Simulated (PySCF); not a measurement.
**A survey of ²⁹Si NMR shifts**

[PySCF 2.14: shieldings: GIAO PBE0/pcSseg-1; structure optimised with GFN2-xTB; single conformer; relativity neglected; one averaged value for each set of equivalent atoms; in vacuum]

Shieldings were converted by a linear fit to measured shifts: ²⁹Si: δ = 279.94 − 0.822σ (rms 8.9 ppm, 72 shifts, 25.8 ppm with the 6 outliers that the fit left out vs TMS, solution or neat liquid). A few per cent of atoms miss by over 2 rms, more outside the fitted compound classes.

**Question.** Give the ²⁹Si shifts of `C=C[C@@H](O[SiH2]F)C(F)F`, `O=C(O)c1coc([SiH3])c1`, `CO[SiH](OC)C1CCC1`, `C=C1[C@@H](C(=O)O)[C@@H]1O[SiH2]F`, `N[SiH2]C#C[SiH3]`, `C#CC#CC[Si@H](P)O[SiH3]`.

**Answer.** 
| compound | environment | δ (ppm) |
| --- | --- | --- |
| C=C[C@@H](O[SiH2]F)C(F)F | silicon bonded to F, O, 2 H | -28.2 |
| O=C(O)c1coc([SiH3])c1 | silicon bonded to C, 3 H | -77.6 |
| CO[SiH](OC)C1CCC1 | silicon bonded to C, 2 O, H | -29.4 |
| C=C1[C@@H](C(=O)O)[C@@H]1O[SiH2]F | silicon bonded to F, O, 2 H | -26.9 |
| [NH2:1][SiH2:2][C:3]#[C:4][SiH3:5] | Si2: silicon bonded to C, N, 2 H | -60.4 |
| [NH2:1][SiH2:2][C:3]#[C:4][SiH3:5] | Si5: silicon bonded to C, 3 H | -89.2 |
| [CH:1]#[C:2][C:3]#[C:4][CH2:5][Si@H:6]([PH2:7])[O:8][SiH3:9] | Si6: silicon bonded to C, O, P, H | -10.0 |
| [CH:1]#[C:2][C:3]#[C:4][CH2:5][Si@H:6]([PH2:7])[O:8][SiH3:9] | Si9: silicon bonded to O, 3 H | -40.5 |

Run times: 6 timed runs behind this (PBE0/pcSseg-1 NMR shielding; inputs of 12 to 23 atoms) took 26 s to 2.1 min of wall time each (median 64 s), on one thread of various AMD EPYC, Arm Neoverse and Intel Xeon processors. The hosts were shared with other jobs, which can slow a run.
